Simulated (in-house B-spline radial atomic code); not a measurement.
The outermost shell (largest non-relativistic mean radius) with and without relativity; Dirac values are averaged over j. Computed with an all-electron radial atomic-structure program (B-spline basis): non-relativistic Hartree-Fock and Dirac-Hartree-Fock, averages of the configuration (point nuclei without relativity, finite nuclei with it).

```csv
ion,configuration,outermost shell,radius non-relativistic (bohr),radius Dirac (bohr),radius change (%),level non-relativistic (eV),level Dirac (eV),spin-orbit splitting (eV)
Mg6+,[He] 2s2 2p2,2s,0.60964,0.6082,-0.23562,-247.198,-247.74,-
As6+,[Ar] 3d9,3d,0.62943,0.63117,0.27682,-154.294,-153.42,0.83519
Zr6+,[Ar] 3d10 4s2 4p4,?,?,?,?,?,?,?
Sn6+,[Kr] 4d8,?,?,?,?,?,?,?
Hg6+,[Xe] 4f14 5d6,5d,1.2503,1.2605,0.81575,-99.339,-97.36,2.4903
Bk6+,[Rn] 5f5,6p,1.5706,1.4875,-5.2901,-97.281,-102.81,17.119
Lr6+,[Rn] 5f11,6p,1.4583,1.3574,-6.9232,-104.851,-113.58,24.63
Sg6+,[Rn] 5f14,6p,1.4118,1.3022,-7.7593,-108.276,-118.87,29.3
```

Problem. Fill in the row of Zr6+.

Solution. outermost shell: 4p; radius non-relativistic (bohr): 1.2639; radius Dirac (bohr): 1.2555; radius change (%): -0.67178; level non-relativistic (eV): -113.937; level Dirac (eV): -114.49; spin-orbit splitting (eV): 2.2012.

Problem. Fill in the row of Sn6+.

Solution. outermost shell: 4d; radius non-relativistic (bohr): 1.0016; radius Dirac (bohr): 1.0065; radius change (%): 0.48975; level non-relativistic (eV): -118.088; level Dirac (eV): -116.93; spin-orbit splitting (eV): 1.2479.

Run times: 16 timed runs behind this needed 0.03 to 1.9 s of wall time each (median 0.3 s), on one thread (processor not recorded).
